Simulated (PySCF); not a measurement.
An EPR job on `[CH2]C[C@H]1COBO1` [radical].

Computed with UKS B3LYP, pcH-1 on B C H O, non-relativistic, mean-field spin-orbit, GIAO (PySCF 2.14.0). Geometry: GFN2-xTB. A driver script takes a list of jobs; this job's settings line and coordinates (Å) are shown.

Command:
```bash
OMP_NUM_THREADS=1 python probes_run.py task.json out
```

Input:
```
{"job": {"kind": "epr", "basis": "pcH-1"}, "charge": 0, "multiplicity": 2}
C      2.318865     0.127267     0.344245
C      1.062598    -0.633284     0.325593
C     -0.041381     0.082628    -0.506233
C     -1.370421    -0.715953    -0.547294
O     -2.313220     0.110168     0.103004
B     -1.701670     1.269610     0.456055
O     -0.394051     1.309241     0.100120
H      2.501472     0.855415     1.108633
H      2.961545     0.118512    -0.515109
H      0.672612    -0.762140     1.337321
H      1.208806    -1.613640    -0.138229
H      0.346357     0.293634    -1.509637
H     -1.300137    -1.666684    -0.009383
H     -1.710987    -0.905650    -1.570076
H     -2.244802     2.138865     0.999079
```

Q: What does the run print?

A: 
```
UKS, coarse grid
  cycle   1  E = -332.44862136  |g| = 6.21e-01
  cycle   2  E = -332.26078869  |g| = 9.65e-01
  cycle   3  E = -332.58397180  |g| = 6.33e-02
  cycle   4  E = -332.58530544  |g| = 3.07e-02
  cycle   5  E = -332.58575488  |g| = 7.37e-03
  cycle   6  E = -332.58577879  |g| = 2.90e-03
  cycle   7  E = -332.58578197  |g| = 1.70e-03
  cycle   8  E = -332.58578347  |g| = 5.54e-04
UKS, final grid
  cycle   1  E = -332.58577412  |g| = 7.74e-04
  cycle   2  E = -332.58577371  |g| = 1.33e-03
  cycle   3  E = -332.58577435  |g| = 1.37e-04
  cycle   4  E = -332.58577435  |g| = 2.17e-05
E = -332.58577435 Eh   <S^2> = 0.7536 (exact 0.7500)
g shifts (ppm)      1          2          3
  rmc          -142       -142       -142
  gc              7         34         20
  oz_so         -47        546        781
  total        -183        438        659
hyperfine (MHz)  atom isotope    a_iso     a_fc   dipolar eigenvalues
    0   13C      99.77      99.77    -81.25    -80.51    161.77
    1   13C     -32.80     -32.80     -2.09     -0.52      2.61
    2   13C      84.02      84.02     -7.63     -7.05     14.68
    3   13C       2.18       2.18     -1.37     -1.19      2.55
    4   17O       0.02       0.02     -1.50      0.74      0.76
    5   11B       0.12       0.12     -0.46     -0.24      0.70
    6   17O      -0.43      -0.43     -0.57     -0.36      0.93
    7    1H     -61.32     -61.32    -39.20     -0.41     39.60
    8    1H     -61.19     -61.19    -39.05     -0.54     39.59
    9    1H      20.01      20.01     -5.20     -4.26      9.46
   10    1H      54.13      54.13     -5.10     -4.51      9.61
   11    1H      -4.76      -4.76     -5.83     -1.93      7.76
   12    1H       0.07       0.07     -1.66     -0.89      2.55
   13    1H       2.60       2.60     -1.28     -0.80      2.08
   14    1H      -0.30      -0.30     -0.68     -0.60      1.28
```

rmc, gc and oz_so are the mass-correction, gauge-correction and orbital-Zeeman/spin–orbit parts of the g shift along its three principal axes; a_iso is the isotropic hyperfine coupling and a_fc its Fermi-contact part. The program numbers atoms from 0.

Q: Get g_iso from the total shifts.

A: Their mean is 304 ppm; added to g_e = 2.002319 it gives 2.00262.

Q: How far is ⟨S²⟩ from the pure-spin value?

A: S = 0.5 gives S(S+1) = 0.75; the run has 0.7536, 0.0036 more.

Main results: ⟨S²⟩ 0.754; g_iso 2.0026.

Geometry: GFN2-xTB, one conformer, isolated molecule.

Q: How long does this job take on one thread of an Arm Neoverse V1, no GPU, shared host with 32 logical CPUs at a one-minute load of 14? And the peak memory of the process?

A: About 48 s (density and orbital grids were written too), with 0.95 GiB resident at the peak, the Python interpreter and its libraries included.
Labels such as C1 count atoms from 1, the log's own numbers from 0.
